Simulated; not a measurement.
A set of 12 reactions (ligand exchange), with CCSD(T)/CBS values in kJ/mol:

```tsv
reaction	ΔE
`C[SiH](F)O[SiH2]O` + H₂S → `C[SiH](F)S` + `O[SiH2]O`	67.7
`CCOB(F)F` + HI → `FB(F)I` + `CCO`	87.0
`[SiH3]N[SiH2][SiH2]Cl` + `OC1[SiH2]S1` → `[SiH3]OC1[SiH2]S1` + `N[SiH2][SiH2]Cl`	-26.2
`CBCO` + `O[SiH3]` → `OCBO[SiH3]` + CH₄	-137.8
`O[SiH](F)[S][GeH3]` + H–F → `F[SiH](F)[S][GeH3]` + H₂O	-38.8
`OC(F)([SiH3])[SeH]` + `O[SiH2]N[SiH3]` → `[SiH3]N[SiH2]O[SiH3]` + `OC(F)[SeH]`	-135.2
`C#CBN=C` + PH₃ → `C#CBP` + `C=N`	75.5
`CNCS[SiH3]` + `OC[SiH2]Cl` → `[SiH3]OC[SiH2]Cl` + `CNCS`	-20.2
`[F][Al]([F])[Br]` + H–F → `[F][Al]([F])[F]` + HBr	-18.6
`[AlH2][SiH2]Cl` + `N[SiH2]S` → `N[SiH2][S][AlH2]` + `[SiH3]Cl`	-134.1
`FB(F)[SiH3]` + `CNC` → `CN(C)B(F)F` + SiH₄	-147.4
`C[O][AlH][BH]S` + `CCO` → `CCOBS` + `C[O][AlH2]`	-145.6
```

Program: an electronic-structure code. Geometries: PBE0-D4/def2-TZVP. ΔE: electronic, gas phase. CCSD(T)/CBS adds triple-zeta CCSD(T) − MP2 to the extrapolated MP2 energy (def2 sets, frozen cores). This one scheme is used for every species. Functionals use def2-TZVPP. B3LYP here is the variant with VWN-RPA as its local correlation; programs differ in this. def2 core potentials past Kr. For Br, Ge, I, Se outer-core shells are correlated without core-valence functions, which leaves a few kJ/mol of doubt a bond. Scalar relativity is left out up to krypton. One conformer a species, not always the lowest.

Q: Give the mean, mean absolute and largest difference (level minus CCSD(T)/CBS, kJ/mol) for: PBE0-D4, ωB97X-V, PBE0, B3LYP, HF/def2-TZVPP, MP2/def2-TZVPP, SCS-MP2/def2-TZVPP, CCSD/def2-TZVPP, CCSD(T)/def2-TZVPP, HF/def2-QZVPP, MP2/def2-QZVPP, HF/CBS(def2), MP2/CBS(def2), CCSD/CBS(def2). (An estimate is asked.)

A: The calculation gave: 
```tsv
level	mean	mean absolute	largest
PBE0-D4	3.8	6.1	14.2
ωB97X-V	0.2	1.9	4.1
PBE0	3.2	6.1	-13.1
B3LYP	-0.9	5.5	11.8
HF/def2-TZVPP	-6.6	12.9	-33.0
MP2/def2-TZVPP	-3.0	4.0	-10.8
SCS-MP2/def2-TZVPP	-3.8	5.3	-10.3
CCSD/def2-TZVPP	-1.2	4.2	-8.3
CCSD(T)/def2-TZVPP	-0.6	2.3	-4.5
HF/def2-QZVPP	-7.3	13.9	-34.9
MP2/def2-QZVPP	-3.0	3.7	-11.3
HF/CBS(def2)	-7.4	14.0	-35.1
MP2/CBS(def2)	-2.5	3.9	-11.8
CCSD/CBS(def2)	-0.6	2.1	-5.2
```

The largest T1 diagnostic in the set is 0.017, for `C#CBP` (customary mark 0.02).

CCSD(T)/CBS is a level of theory with its own doubt, and the functionals carry their triple-zeta basis error, so these figures describe this set and don't rank the functionals.

Wall-clock times of runs on species here (2 to 14 atoms): PBE0-D4/def2-TZVPP single point (46 runs), 0.15 to 12 s each on 2 to 4 threads, plus one NVIDIA H100 GPU for 2 of the runs; CCSD(T)/def2-QZVPP single point (12 runs), 0.75 to 35 s each on 2 to 4 threads, plus one NVIDIA H100 GPU for one of the runs; PBE0-D4/def2-TZVP relaxation (46 runs), 0.6 s to 4 min each on 2 to 4 threads, plus one NVIDIA H100 GPU for 2 of the runs; PBE0-D4/def2-TZVP vibrational analysis (35 runs), 0.8 s to 5.5 min each on 2 to 4 threads. They ran on various AMD EPYC, Arm Neoverse and Intel Xeon processors (where recorded). Some hosts and some GPUs were shared with other jobs. The program was a development build.
